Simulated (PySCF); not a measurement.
Telling isomers of C5H7N3 apart by NMR

Rapidly exchanging positions averaged, non-relativistic Hamiltonian, gas phase, single conformer. σ from GIAO-PBE0/pcSseg-1; couplings computed with B3LYP/pcJ-1 (spin–dipole term left out of most H,H and C,H couplings); GFN2-xTB geometry; PySCF.

Chemical shifts δ = σref − σ; TMS for ¹H (σ = 31.72 ppm) and ¹³C (σ = 186.93 ppm), all at this level. Multiplet labels drop J under 1 Hz and among equivalent protons, and merge close values. Unscaled 3J(H,H) run several per cent high. Where no couplings were computed, multiplicities follow the n + 1 count of equivalent neighbours, and m marks all less simple cases (inequivalent or close neighbours, rings, F or P nearby). Shifts are as computed. Against solution values, carbons near 30 ppm lie about +3 ppm off and those near 130 ppm about +5 ppm. Of 1211 compounds with measured shifts, 218 miss one by over three times the rms of a fit or turn the order of signals round; such compounds aren't used in these exercises. OH and NH positions are gas-phase values without hydrogen bonding to other molecules.

(1) Tabulate the signals of `C=Cn1ncnc1C`, `C=Cc1nnc(C)[nH]1`, `C=Cn1cc(C)nn1`, `Cc1ncnnc1C`, `CCc1ccnnn1`, `C=CCn1nccn1` and their relative energies.

(2) What is the quickest way to tell C=Cc1nnc(C)[nH]1 from Cc1ncnnc1C?

(3) What is the quickest way to tell C=Cc1nnc(C)[nH]1 from CCc1ccnnn1?

(4) What is the quickest way to tell Cc1ncnnc1C from C=CCn1nccn1?

Answers

(1) 
```tsv
SMILES	carbon types	δC	δH	E rel. (kcal/mol)
C=Cn1ncnc1C	1×C 2×CH 1×CH2 1×CH3	155.7, 155.2, 132.7, 109.6, 13.7	7.78 (s, 1H), 7.05 (dd, 1H), 6.52 (dd, 1H), 5.24 (dd, 1H), 2.56 (s, 3H)	0.0
C=Cc1nnc(C)[nH]1	2×C 1×CH 1×CH2 1×CH3	156.5, 150.6, 127.3, 127.2, 13.3	7.97 (br s, 1H), 7.31 (m, 1H), 6.45 (m, 1H), 5.79 (m, 1H), 2.55 (s, 3H)	2.2
C=Cn1cc(C)nn1	1×C 2×CH 1×CH2 1×CH3	148.2, 134.6, 127.5, 110.2, 13.2	7.14 (m, 1H), 7.07 (s, 1H), 6.92 (m, 1H), 5.31 (m, 1H), 2.52 (s, 3H)	20.3
Cc1ncnnc1C	2×C 1×CH 2×CH3	164.0, 162.2, 162.1, 24.4, 22.8	9.75 (s, 1H), 2.82 (s, 3H), 2.59 (s, 3H)	5.6
CCc1ccnnn1	1×C 2×CH 1×CH2 1×CH3	169.0, 153.2, 121.9, 35.2, 19.9	9.15 (d, 1H), 7.19 (d, 1H), 3.08 (q, 2H), 1.38 (t, 3H)	28.6
C=CCn1nccn1	3×CH 2×CH2	144.2, 138.7, 124.9, 61.1	7.66 (s, 2H), 6.48 (ddt, 1H), 5.68 (dt, 1H), 5.49 (dt, 1H), 5.07 (dt, 2H)	20.3
```

Energies are electronic energies at PBE0/pcSseg-1 on these geometries, without zero-point or thermal terms, each for the one conformer computed, which needn't be the lowest.

(2) Both give the same number of carbon signals, but DEPT or the intensities differ. The first has a terminal =CH2 carbon at 127.2 ppm, the second an aromatic CH between two ring heteroatoms at 162.2 ppm. Their most deshielded carbons lie at 156.5 and 164.0 ppm. In the proton spectra the most deshielded non-exchanging signals are 7.31 (m, 1H) and 9.75 (s, 1H).

(3) Both give the same number of carbon signals, but DEPT or the intensities differ. The first has a terminal =CH2 carbon at 127.2 ppm, the second an sp3 CH2 on an aromatic ring at 35.2 ppm. Their most deshielded carbons lie at 156.5 and 169.0 ppm. In the proton spectra the most deshielded non-exchanging signals are 7.31 (m, 1H) and 9.15 (d, 1H).

(4) Count the carbon signals: 5 against 4. The first has a substituted aromatic carbon next to a ring nitrogen (C) at 164.0 ppm, the second a terminal =CH2 carbon at 124.9 ppm. Their most deshielded carbons lie at 164.0 and 144.2 ppm. In the proton spectra the most deshielded non-exchanging signals are 9.75 (s, 1H) and 7.66 (s, 2H).

Wall times with 15 atoms in the input: PBE0/pcSseg-1 NMR shielding (6 runs), 16 to 32 s each; B3LYP/pcJ-1 indirect spin-spin coupling (2 runs), 67 s to 3.6 min each. They ran on one thread of various AMD EPYC, Arm Neoverse and Intel Xeon processors (where recorded). This isn't a like-for-like benchmark. Some hosts were shared, so the times are rough.
